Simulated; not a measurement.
Spin states of Mo(O)2Cl2, started from a rough parent molecule geometry. Each multiplicity (1, 3) was relaxed separately from this start (or a copy with other small noise):

```xyz
5

Mo     0.1520    -0.0341     0.0593
O      1.2943    -0.6001    -0.9761
O      0.5939     0.2147     1.5861
Cl    -0.5911     1.8440    -0.7042
Cl    -1.4492    -1.4245     0.0348
```

Charge 0. Energies are electronic, without zero-point terms. Runs at multiplicity 5 are not shown (unconverged, doubtful or too high), so this orders the listed states alone. The multiplicity alone is fixed; the spatial state is the one that the search reached.

Task: Which multiplicity is lowest with PBE0/def2-TZVP with def2 ECPs (unrestricted), and by how much?

Result: Singlet < triplet. The singlet lies lowest; the triplet follows 70.5 kcal/mol above it.

| state | ΔE (kcal/mol) | <S²> | point group | bonding | Hessian |
|---|---|---|---|---|---|
| singlet | 0.0 | 0.00 | C2v | same bonds, tetrahedral | minimum |
| triplet | 70.5 | 2.01 | Cs | same bonds, four-coordinate with largest angles of 120° and 109° | minimum |

- singlet: distances Mo1–O2 1.663 Å, Mo1–O3 1.663 Å, Mo1–Cl4 2.243 Å, Mo1–Cl5 2.243 Å; angles at Mo1 107, 110, 110, 110, 110, 112°.
- triplet: distances Mo1–O2 1.658 Å, Mo1–O3 1.882 Å, Mo1–Cl4 2.250 Å, Mo1–Cl5 2.250 Å; angles at Mo1 101, 108, 108, 109, 109, 120°.

Spin–orbit coupling is left out, which matters for heavy atoms.
